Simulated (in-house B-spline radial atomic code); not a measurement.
Ionisation energies along the 65-electron series, configuration [Kr] 4d10 4f14 5s2 5p3, as differences of self-consistent energies. NIST's values go from ground level to ground level; the uncertainty of those that are theory runs from under 0.1 % in few-electron ions to several per cent in heavy many-electron ones. Computed with a B-spline radial code for spherical atoms: non-relativistic Hartree-Fock, average of the configuration, point nuclei.

This level leaves out relativity, spin-orbit splitting included, which matters for heavy ions.

```
  ion     configuration after  ionisation energy (eV)  IE/(q+1)² (eV)  -ε less Coulomb ΔSCF (eV)  tabulated value (eV)  computed minus tabulated (eV)
Am30+  [Kr] 4d10 4f14 5s2 5p2                   944.3         0.98264                     0.4146                   980                          -35.7
Cm31+  [Kr] 4d10 4f14 5s2 5p2                   993.5         0.97021                    0.41495                  1030                          -36.5
Bk32+  [Kr] 4d10 4f14 5s2 5p2                  1043.8          0.9585                    0.41536                  1080                          -36.2
Cf33+  [Kr] 4d10 4f14 5s2 5p2                  1095.2         0.94742                    0.41581                  1120                          -24.8
Es34+  [Kr] 4d10 4f14 5s2 5p2                  1147.8         0.93694                    0.41631                  1180                          -32.2
Fm35+  [Kr] 4d10 4f14 5s2 5p2                  1201.4         0.92701                    0.41684                  1230                          -28.6
```

Time and hardware: 12 timed runs behind this took 0.06 to 0.25 s of wall time each (median 0.1 s), on one thread (processor not recorded).
